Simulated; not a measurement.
Cu(C2H4)(SiH3) (C2H7CuSi). Charge 0, multiplicity 1. Geometry PBE0-D4/def2-SVP.

Cartesian coordinates in Å:
```
Cu -0.066 -0.005 -0.098
C 1.367 0.619 1.353
C 0.712 -0.470 1.832
H 2.319 0.525 0.818
H 1.043 1.636 1.600
H -0.163 -0.371 2.483
H 1.112 -1.481 1.701
Si -1.329 -0.099 -2.029
H -0.943 0.932 -3.060
H -2.807 0.122 -1.827
H -1.246 -1.408 -2.773
```

The 6-31G sets use Cartesian d functions. LC-ωPBE has ω = 0.4 bohr⁻¹. B3LYP takes the VWN-RPA correlation.

(1) Estimate the orbital energies around the gap (eV) with HF/def2-TZVP, B3LYP-D4/6-31G, PBE0-D4/def2-TZVP, BHLYP-D4/def2-TZVP, LC-ωPBE/def2-TZVP.

Results:

(1) 
| orbital | HF/def2-TZVP | B3LYP-D4/6-31G | PBE0-D4/def2-TZVP | BHLYP-D4/def2-TZVP | LC-ωPBE/def2-TZVP |
| --- | --- | --- | --- | --- | --- |
| HOMO−5 | -13.94 | -7.07 | -8.48 | -10.42 | -11.20 |
| HOMO−4 | -13.61 | -6.97 | -8.40 | -10.41 | -11.11 |
| HOMO−3 | -12.00 | -6.67 | -8.22 | -9.73 | -10.93 |
| HOMO−2 | -11.31 | -6.45 | -8.15 | -9.45 | -10.88 |
| HOMO−1 | -11.29 | -6.39 | -8.14 | -9.44 | -10.82 |
| HOMO | -7.97 | -6.07 | -6.25 | -6.95 | -8.77 |
| LUMO | 1.53 | -1.81 | -2.02 | -1.00 | 0.16 |
| LUMO+1 | 1.94 | -0.14 | 0.15 | 0.62 | 1.79 |
| LUMO+2 | 3.57 | 0.55 | 0.57 | 1.44 | 2.60 |
| LUMO+3 | 3.92 | 0.92 | 1.23 | 1.97 | 3.35 |
| LUMO+4 | 4.46 | 1.68 | 1.85 | 2.54 | 3.96 |
| LUMO+5 | 4.60 | 2.29 | 1.87 | 2.55 | 3.96 |

Time and hardware: 5 timed runs behind this (inputs of 11 atoms) needed 1.1 to 2.9 s of wall time each (median 2.4 s), on 4 threads of Arm Neoverse V1. Among them: B3LYP-D4/6-31G single point, 1.1 s; LC-wPBE/def2-TZVP single point, 2.4 s; PBE0-D4/def2-TZVP single point, 2.8 s; BHLYP-D4/def2-TZVP single point, 2.9 s. This isn't a like-for-like benchmark. The hosts were shared, so the times are rough. The program was a development build.
